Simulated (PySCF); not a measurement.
C4H3NO. Atoms are numbered in the order given.

```xyz
9

N      0.0287     2.6769     0.0000
C     -0.0192     1.5036     0.0000
C     -0.0992     0.0833     0.0000
C     -1.0638    -0.8793     0.0000
C      0.0735    -1.8669     0.0000
O      1.0231    -0.7370     0.0000
H     -2.1561    -0.9170     0.0000
H      0.2113    -2.4846     0.9121
H      0.2113    -2.4846    -0.9121
```
Charge 0, spin multiplicity 1.

Coordinates come from a PBE-D3(BJ)/def2-SVP optimisation. The structure was generated by enumeration, and PubChem lists no compound with its InChIKey, so it may never have been made.

Calculation: PySCF with PBE-D3(BJ)/def2-SVP.

Frequencies are harmonic and unscaled.

**Question.** List the normal modes with their intensities. (An estimate is asked for; the answer gives what the named calculation found.)

**Answer.** 
| mode | ν (cm⁻¹) | IR (km/mol) | moving atoms (share of kinetic energy) |
|---|---|---|---|
| 1 | 169 | 0.6 | C 50 %, N 23 %, H 22 % |
| 2 | 181 | 1.3 | C 40 %, N 38 %, O 16 % |
| 3 | 405 | 22.3 | C 59 %, H 20 %, O 11 %, N 10 % |
| 4 | 553 | 5.2 | C 75 %, O 15 % |
| 5 | 602 | 0.1 | C 48 %, N 33 %, O 12 % |
| 6 | 641 | 11.4 | H 53 %, C 39 % |
| 7 | 664 | 18.4 | C 56 %, H 42 % |
| 8 | 906 | 14.6 | C 55 %, O 39 % |
| 9 | 909 | 31.8 | H 56 %, C 29 %, O 15 % |
| 10 | 934 | 3.5 | H 55 %, C 42 % |
| 11 | 1020 | 9.1 | C 54 %, O 33 %, H 9 % |
| 12 | 1062 | 0.0 | H 89 % |
| 13 | 1116 | 44.9 | H 60 %, C 37 % |
| 14 | 1190 | 10.4 | C 66 %, H 31 % |
| 15 | 1272 | 39.3 | C 53 %, H 31 %, O 14 % |
| 16 | 1392 | 9.7 | H 86 %, C 13 % |
| 17 | 1611 | 6.6 | C 93 % |
| 18 | 2277 | 6.4 | C 64 %, N 36 % |
| 19 | 2997 | 9.8 | H 95 % |
| 20 | 3065 | 3.8 | H 90 %, C 10 % |
| 21 | 3231 | 3.0 | H 90 %, C 10 % |
